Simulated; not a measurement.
Species: the rutherfordium ion Rf3+. Configuration: [Rn] 5f14 7s(up 1, down 0) (the NIST ground configuration). Calculated with a radial shooting solver on a logarithmic mesh with Libxc functionals: scalar-relativistic Kohn-Sham, LDA (Slater exchange, Perdew-Wang correlation), spin-polarised, spherical densities, point nucleus.

Normalised radial functions P(r) = r R(r), r in bohr:

```
   r/bohr * 6s up, o 5f up, + 7s up (the largest magnitude, 1.11, reaches the edge; | marks zero, & curves that meet)
0.0004831                             o+*
0.0007684                             o+*
 0.001222                             o+ *
 0.001944                             o+  *
 0.003091                             o + *
 0.004916                             o + *
 0.007882                             o+ *
  0.01254                             &
  0.01994                         * + o
  0.03171                       *   + o
  0.05043                             & o
   0.0802                             |  + o  *
   0.1276                             |&         o
   0.2029                  *      +   |              o
   0.3226                             |  &  *
   0.5131         o                   |   +      *
   0.8227  o    *            +        |
    1.308      *      o              +|
    2.081                       *o    |               +
    3.309                            o*             +
    5.263                             &  +
    8.371                             &
```

6s up: eigenvalue -106.62 eV, 5 radial nodes at r = 0.0120, 0.0513, 0.133, 0.290, 0.611 bohr, <r> = 1.13 bohr, 90 % of the charge inside 1.61 bohr. 5f up: eigenvalue -46.174 eV, 1 radial node at r = 0.343 bohr, <r> = 0.935 bohr, 90 % of the charge inside 1.47 bohr. 7s up: eigenvalue -28.884 eV, 6 radial nodes at r = 0.0120, 0.0513, 0.133, 0.287, 0.594, 1.34 bohr, <r> = 2.68 bohr, 90 % of the charge inside 3.77 bohr.

Run time: the run behind this took 0.4 s on one thread (processor not recorded).
